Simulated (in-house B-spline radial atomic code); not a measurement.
Ionisation energies along the 7-electron series, configuration [He] 2s2 2p3, as differences of self-consistent energies. Dirac energy differences include first-order Breit, QED and recoil terms. NIST's values go from ground level to ground level; the uncertainty of those that are theory runs from under 0.1 % in few-electron ions to several per cent in heavy many-electron ones. Computed with a radial B-spline atomic code at the basis-set limit: Dirac-Hartree-Fock, average of the configuration, finite nuclei.

```
   ion  configuration after  ionisation energy (eV)  IE/(q+1)² (eV)  Breit and QED recoil part (eV)  tabulated value (eV)    tabulated kind  computed minus tabulated (eV)
 Lr96+         [He] 2s2 2p2                 36333.5          3.8616                         -86.537                 33900  tabulated theory                           2433
 Rf97+         [He] 2s2 2p2                       ?               ?                               ?                     ?  tabulated theory                              ?
 Db98+         [He] 2s2 2p2                       ?               ?                               ?                     ?  tabulated theory                              ?
 Sg99+         [He] 2s2 2p2                 38896.6          3.8897                         -97.079                 36100  tabulated theory                           2797
Bh100+         [He] 2s2 2p2                 39780.9          3.8997                         -100.87                 36800  tabulated theory                           2981
Hs101+         [He] 2s2 2p2                 40680.9          3.9101                         -104.81                 37500  tabulated theory                           3181
Mt102+         [He] 2s2 2p2                 41596.9          3.9209                          -108.9                 38300  tabulated theory                           3297
Ds103+         [He] 2s2 2p2                 42529.6          3.9321                         -113.17                 39100  tabulated theory                           3430
```

Question: Fill in the row of Rf97+.

Answer: ionisation energy (eV): 37173.3; IE/(q+1)² (eV): 3.8706; Breit and QED recoil part (eV): -89.919; tabulated value (eV): 34600; computed minus tabulated (eV): 2573.

Question: Fill in the row of Db98+.

Answer: ionisation energy (eV): 38027.5; IE/(q+1)² (eV): 3.88; Breit and QED recoil part (eV): -93.43; tabulated value (eV): 35300; computed minus tabulated (eV): 2728.

Where a p, d or f electron is removed, the computed value is a mean over both j, so it misses the tabulated one by a part of the spin-orbit splitting; averaging over terms and missing correlation add to the gap, relatively most at low charge.

Time and hardware: 16 timed runs behind this needed 0.26 to 0.44 s of wall time each (median 0.39 s), on one thread (processor not recorded).
